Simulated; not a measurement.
Reactions of `B[SiH](N)P`.

Isolated molecules relaxed with PBE0-D4/def2-TZVP; ΔE leaves out vibrations. CCSD(T)/CBS adds triple-zeta CCSD(T) − MP2 to the extrapolated MP2 energy (def2 sets, frozen cores). DFT in def2-TZVPP. B3LYP here is the variant with VWN-RPA as its local correlation; programs differ in this. def2 core potentials past Kr. For As, Br, Se, Sn outer-core shells are correlated without core-valence functions, which leaves a few kJ/mol of doubt a bond. Scalar relativity is left out up to krypton. One conformer a species, not always the lowest. Close contacts that the SMILES don't draw, and that count in the energies: Cl···B 2.18 Å in `B[SiH](N)Cl`.

| reaction | CCSD(T)/CBS(def2) (kcal/mol) |
| --- | --- |
| `B[SiH](N)P` + H₂Se → `P[SeH]` + `B[SiH2]N` | 4.5 |
| `B[SiH](N)P` + `C#[C][SnH2][F]` → `[BH2][SnH2][C]#C` + `N[SiH](F)P` | -25.3 |
| `B[SiH](N)P` + `BBr` → `N[SiH2]P` + `BBBr` | ? |
| `B[SiH](N)P` + `Cl[SiH2][SeH]` → `P[SiH2][SeH]` + `B[SiH](N)Cl` | -1.5 |
| `B[SiH](N)P` + `O[AsH2]` → `PO[AsH2]` + `B[SiH2]N` | 12.2 |
| `B[SiH](N)P` + `[CH3][AlH][OH]` → `B[O][AlH][CH3]` + `N[SiH2]P` | ? |
| `B[SiH](N)P` + `NCS` → `BSCN` + `N[SiH2]P` | -27.9 |
| `B[SiH](N)P` + HBr → `BBr` + `N[SiH2]P` | -23.6 |
| `B[SiH](N)P` + `C1=NC1` → `BC1C=N1` + `N[SiH2]P` | -7.9 |
| `B[SiH](N)P` + `[SeH][SiH2][SeH]` → `P[Se][SiH2][SeH]` + `B[SiH2]N` | ? |

Question: Fill in the missing values. (Estimate.)

Answer: The calculation gave: `B[SiH](N)P` + `BBr` → `N[SiH2]P` + `BBBr`: -0.8 kcal/mol; `B[SiH](N)P` + `[CH3][AlH][OH]` → `B[O][AlH][CH3]` + `N[SiH2]P`: -36.0 kcal/mol; `B[SiH](N)P` + `[SeH][SiH2][SeH]` → `P[Se][SiH2][SeH]` + `B[SiH2]N`: +3.9 kcal/mol.

Largest T1 diagnostic: 0.016, for `B[SiH](N)P`.

Wall-clock times of runs on species here (2 to 11 atoms): PBE0-D4/def2-TZVPP single point (24 runs), 0.5 to 19 s each; PBE0-D4/def2-TZVP relaxation (24 runs), 2.5 s to 3.4 min each; CCSD(T)/def2-TZVPP single point (24 runs), 0.89 s to 9.5 min each; PBE0-D4/def2-TZVP vibrational analysis (24 runs), 3.5 s to 7.7 min each. They ran on 2 to 4 threads of various AMD EPYC, Arm Neoverse and Intel Xeon processors (where recorded). Some hosts were shared, and the program was a development build.
